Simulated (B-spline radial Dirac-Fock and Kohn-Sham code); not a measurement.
## Magnetic form factor of the 4f shell of At³⁰⁺

System: the At³⁰⁺ ion, configuration 1s2 2s2 2p6 3s2 3p6 3d10 4s2 4p6 4d10 4f9.

Method: Dirac-Fock densities. Computed with a radial finite-basis atomic code. ⟨j_K⟩ is the integral of the 4f radial density with the spherical Bessel function j_K(4πsr), s = sin θ/λ.

Hund's rules give S = 5/2, L = 5, J = 15/2 for 4f9, so g = 1.333, and the dipole approximation is F = ⟨j0⟩ + C₂⟨j2⟩ with C₂ = (2 − g)/g = 0.500.

| s (Å⁻¹) | ⟨j0⟩ | ⟨j2⟩ | ⟨j4⟩ | ⟨j6⟩ | F (dipole) |
| --- | --- | --- | --- | --- | --- |
| 0 | 1.0000 | 0.0000 | 0.0000 | 0.0000 | 1.0000 |
| 0.09 | 0.9906 | 0.0038 | 0.0000 | 0.0000 | 0.9924 |
| 0.12 | 0.9833 | 0.0067 | 0.0000 | 0.0000 | 0.9866 |
| 0.14 | 0.9773 | 0.0090 | 0.0000 | 0.0000 | 0.9818 |
| 0.18 | 0.9628 | 0.0148 | 0.0001 | 0.0000 | 0.9702 |
| 0.22 | 0.9449 | 0.0218 | 0.0002 | 0.0000 | 0.9558 |
| 0.27 | 0.9181 | 0.0321 | 0.0004 | 0.0000 | 0.9342 |
| 0.33 | 0.8802 | 0.0466 | 0.0009 | 0.0000 | 0.9035 |
| 0.41 | 0.8211 | 0.0686 | 0.0021 | 0.0000 | 0.8554 |
| 0.5 | 0.7458 | 0.0955 | 0.0044 | 0.0001 | 0.7935 |
| 0.62 | 0.6363 | 0.1319 | 0.0095 | 0.0004 | 0.7023 |
| 0.77 | 0.4962 | 0.1730 | 0.0194 | 0.0014 | 0.5827 |
| 0.95 | 0.3398 | 0.2086 | 0.0359 | 0.0039 | 0.4441 |
| 1.17 | 0.1848 | 0.2264 | 0.0602 | 0.0098 | 0.2980 |
| 1.44 | 0.0586 | 0.2137 | 0.0884 | 0.0214 | 0.1655 |

Radial moments of the shell: ⟨r²⟩ = 0.1589, ⟨r⁴⟩ = 0.04185, ⟨r⁶⟩ = 0.01661 in powers of bohr.
